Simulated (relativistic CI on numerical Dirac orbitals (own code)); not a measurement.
## Energy levels of Cn86+

Method of calculation: Dirac-Coulomb-Breit CI, KLI orbitals optimised for each configuration, model QED (radiative potential, 1s self-energy scaled to tabulated hydrogen-like ionisation energies up to Z = 110 and extrapolated), unscaled Slater integrals (own radial code, finite nucleus).

Configurations in the expansion (outside the closed core [Ne]): 3s2 3p6 3d8, 3s2 3p5 3d9, 3s2 3p4 3d10, 3s 3p6 3d9, 3p6 3d10, 3s2 3p6 3d7 4s, 3s 3p5 3d10, 3s2 3p6 3d7 4p, 3s2 3p6 3d7 4d, 3s2 3p4 3d9 4s, 3s2 3p5 3d8 4s, 3s2 3p6 3d7 4f, 3s2 3p6 3d6 4s2, 3s2 3p4 3d9 4p, 3s2 3p5 3d8 4p, 3s2 3p6 3d6 4s 4p, 3s2 3p4 3d9 4d, 3s2 3p6 3d6 4s 4d, 3s 3p5 3d9 4s, 3s2 3p6 3d7 5s, 3s2 3p5 3d8 4d, 3s2 3p6 3d6 4p2, 3s2 3p5 3d7 4s2, 3s2 3p5 3d8 4f, 3s2 3p6 3d7 5p, 3s2 3p6 3d6 4p 4d, 3s 3p5 3d9 4p, 3s 3p6 3d8 4s, 3s2 3p5 3d7 4s 4p, 3s2 3p6 3d7 5d, 3s2 3p6 3d7 5f, 3s2 3p6 3d7 5g, 3s 3p5 3d9 4d, 3s2 3p4 3d8 4s2, 3s 3p6 3d8 4p, 3p6 3d9 4s. Levels of other configurations are missing.

The lowest level is 3s2 3p6 3d8 3F_4, with 82 % of that term; Hund's rules for 3s2 3p6 3d8 give 3F with J = 4, in agreement.

```tsv
No.	Configuration	Term	J	E (Ry)	%	Landé g	Lifetime (s)
1	3s2 3p6 3d8	3F	4	0.000	82	1.176	
2	3s2 3p6 3d8	1D	2	1.230	48	1.166	5.44e+00
3	3s2 3p6 3d8	1S	0	4.023	57		2.19e-02
4	3s2 3p6 3d8	3F	3	35.091	100	1.053	7.86e-10
5	3s2 3p6 3d8	3P	2	36.340	51	1.134	1.39e-09
6	3s2 3p6 3d8	1G	4	36.738	82	1.015	3.17e-09
7	3s2 3p6 3d8	3P	1	37.153	100	1.474	1.06e-09
8	3s2 3p6 3d8	3F	2	71.084	65	0.775	5.37e-10
9	3s2 3p6 3d8	3P	0	74.293	57		4.95e-10
10	3s2 3p5 3d9	3F°	4	82.209	100	1.220	3.20e-13
11	3s2 3p5 3d9	1D°	2	83.518	48	1.174	1.41e-13
12	3s2 3p5 3d9	3D°	3	85.518	73	1.217	7.22e-14
13	3s2 3p5 3d9	1P°	1	86.986	58	1.086	9.89e-14
14	3s2 3p5 3d9	3D°	2	119.148	54	1.041	1.06e-13
15	3s2 3p5 3d9	3F°	3	120.257	54	1.028	1.06e-13
16	3s2 3p5 3d9	3P°	0	120.293	100		1.11e-13
17	3s2 3p5 3d9	3P°	1	120.314	51	1.020	1.04e-13
18	3s2 3p4 3d10	3P	2	168.473	67	1.303	5.16e-14
19	3s2 3p4 3d10	1S	0	171.153	66		4.94e-14
20	3s2 3p5 3d9	3P°	2	287.633	48	1.265	4.36e-15
21	3s2 3p5 3d9	3F°	3	288.314	43	1.077	4.18e-15
22	3s2 3p6 3d7 4s	5F	5	300.580	51	1.259	1.61e-11
23	3s2 3p6 3d7 4s	3F	4	301.088	41	1.097	3.49e-12
24	3s2 3p6 3d7 4s	3P	2	302.529	50	1.380	6.69e-12
25	3s2 3p6 3d7 4s	1P	1	302.732	32	0.975	4.21e-12
26	3s2 3p6 3d7 4s	3D	3	303.541	54	1.314	7.60e-12
27	3s2 3p6 3d7 4s	1D	2	303.846	32	1.043	3.84e-12
28	3s2 3p6 3d7 4p	3F°	4	315.086	34	1.232	7.53e-12
29	3s2 3p6 3d7 4p	3G°	5	315.245	36	1.125	9.07e-12
30	3s2 3p6 3d7 4p	3P°	1	316.931	30	1.312	6.80e-12
31	3s2 3p6 3d7 4p	3D°	2	316.994	29	1.044	9.06e-12
32	3s2 3p6 3d7 4p	3P°	2	317.989	29	1.268	4.80e-12
33	3s2 3p6 3d7 4p	3F°	3	318.084	27	1.089	5.84e-12
34	3s2 3p5 3d9	3F°	2	320.571	74	0.730	8.93e-15
35	3s 3p6 3d9	3D	3	320.962	100	1.301	3.79e-15
36	3s 3p6 3d9	1D	2	322.687	56	1.047	3.82e-15
37	3s2 3p5 3d9	3D°	1	325.174	49	0.807	3.67e-15
38	3s2 3p6 3d7 4s	5F	4	335.995	72	1.247	1.10e-11
39	3s2 3p6 3d7 4s	3F	3	336.334	45	1.042	4.38e-12
40	3s2 3p6 3d7 4s	5F	5	336.580	41	1.186	9.79e-12
41	3s2 3p6 3d7 4s	3F	4	336.951	41	1.012	3.89e-12
42	3s2 3p6 3d7 4s	5P	2	337.506	34	1.280	6.26e-12
43	3s2 3p6 3d7 4s	5P	1	337.515	27	1.167	8.88e-12
44	3s2 3p6 3d7 4s	3H	6	337.529	100	1.137	7.81e-12
45	3s2 3p6 3d7 4s	5P	3	337.646	51	1.433	1.11e-11
46	3s2 3p6 3d7 4s	1H	5	337.853	60	0.984	4.22e-12
47	3s2 3p6 3d7 4s	3P	1	337.908	49	1.417	4.20e-12
48	3s2 3p6 3d7 4s	3P	0	338.096	100		3.36e-12
49	3s2 3p6 3d7 4s	3P	2	338.143	43	1.223	3.13e-12
50	3s2 3p6 3d7 4s	3F	4	338.836	66	1.151	6.14e-12
51	3s2 3p6 3d7 4s	3F	3	338.965	49	0.962	5.74e-12
52	3s2 3p6 3d7 4s	1F	3	339.359	43	1.141	4.57e-12
53	3s2 3p6 3d7 4s	3F	2	339.436	57	0.865	4.52e-12
54	3s2 3p6 3d7 4s	3D	1	341.825	88	0.511	5.87e-12
55	3s2 3p6 3d7 4s	3D	2	341.942	53	1.095	3.98e-12
56	3s2 3p6 3d7 4p	5G°	4	350.518	34	1.072	1.95e-13
57	3s2 3p6 3d7 4p	5F°	3	350.558	29	1.200	3.46e-14
58	3s2 3p6 3d7 4p	3I°	5	351.092	28	1.050	1.92e-13
59	3s2 3p6 3d7 4p	3F°	4	351.342	24	1.139	1.41e-14
60	3s2 3p6 3d7 4p	3F°	2	351.896	30	0.980	1.05e-13
61	3s2 3p6 3d7 4p	3D°	1	351.907	38	0.967	8.66e-14
62	3s2 3p6 3d7 4p	3I°	6	351.967	39	1.025	9.92e-12
63	3s2 3p6 3d7 4p	5P°	2	352.029	20	1.407	1.57e-13
64	3s2 3p6 3d7 4p	3P°	0	352.075	43		9.30e-12
65	3s2 3p6 3d7 4p	3G°	5	352.352	60	1.099	1.14e-14
66	3s2 3p6 3d7 4p	3D°	3	352.530	32	1.221	1.51e-14
67	3s2 3p6 3d7 4p	3D°	1	352.606	34	1.284	1.21e-14
68	3s2 3p6 3d7 4p	3G°	4	353.250	31	0.997	6.61e-14
69	3s2 3p6 3d7 4p	3F°	3	353.375	33	1.018	4.26e-14
70	3s2 3p6 3d7 4p	1F°	3	353.874	29	1.027	1.55e-14
```

Energies count from the lowest computed level; ° marks odd parity; lifetimes are radiative, by E1, M1, E2, M2 decay to levels of this space only.

The mean weight of the leading LS term, summed over parents, in these 70 levels is 52 %, and that of the leading jj configuration (from the same eigenvectors) 100 %, so jj coupling describes them better and the LS labels are nominal.

At this charge energies of transitions that change n are usually good to better than 1 %, and those within a shell (Δn = 0) to a few per cent.

LS names give the leading component of a level, which can be under half, so a name can repeat, a term be missing and a line seem to break the LS rules.

Timing: the calculation behind this took 8.5 s on one thread (processor not recorded).
